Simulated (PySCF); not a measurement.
C2H9AlBNO2, singlet, at a GFN2-xTB geometry (such geometries of metal compounds can be far from the true shape), with bond 14-4 at 1.8 times its length.

Here is a job for PySCF.
```python
from pyscf import gto, scf, mcscf
import numpy

mol = gto.Mole()
mol.atom = '''
    B    -1.65877649   -0.13739922    0.11726599
    C    -2.91166542   -0.91380236    0.71910536
    C    -1.87505516    1.08000871   -0.87864715
    N    -0.35591589   -0.51719335    0.46773466
    Al    1.31250986    0.01838857   -0.00620377
    O     2.46440418   -0.72659408    0.90655327
    O     1.71362080    1.07559760   -1.20971900
    H    -2.64978348   -1.84576163    1.21627064
    H    -3.64592323   -1.14344160   -0.05026561
    H    -3.42210984   -0.29011262    1.45182521
    H    -1.99691940    0.71807021   -1.89873230
    H    -1.01908107    1.75197840   -0.87291762
    H    -2.76384310    1.66239764   -0.64598625
    H    -0.23421854   -1.90445441    1.64710119
    H     3.33857711   -0.93282664    1.20118619
    H     1.46617831    1.64662208   -1.92156572
'''
mol.basis = 'sto-3g'
mol.verbose = 3
mol.build()

mf = scf.RHF(mol)
mf.kernel()
mc = mcscf.CASSCF(mf, 2, 2)
mc.fix_spin_(ss=0.0)
mc = mc.state_average_([0.5, 0.5])
mc.kernel()
```

Question: What SCF-reference dipole moment does SA2-CASSCF(2,2)/STO-3G in PySCF give?

Answer: 1.97 D

Question: Predict the SCF-reference HOMO energy from SA2-CASSCF(2,2)/STO-3G.

Answer: -7.37 eV

Question: What SCF-reference Mulliken (on the basis functions themselves) charges in atom order does SA2-CASSCF(2,2)/STO-3G give?

Answer: B1 0.37, C2 -0.29, C3 -0.30, N4 -0.51, Al5 1.30, O6 -0.61, O7 -0.60, H8 0.04, H9 0.04, H10 0.05, H11 0.05, H12 0.03, H13 0.05, H14 -0.01, H15 0.19, H16 0.19

Question: What is the computed SCF-reference HOMO-LUMO gap (SA2-CASSCF(2,2)/STO-3G)?

Answer: 13.09 eV
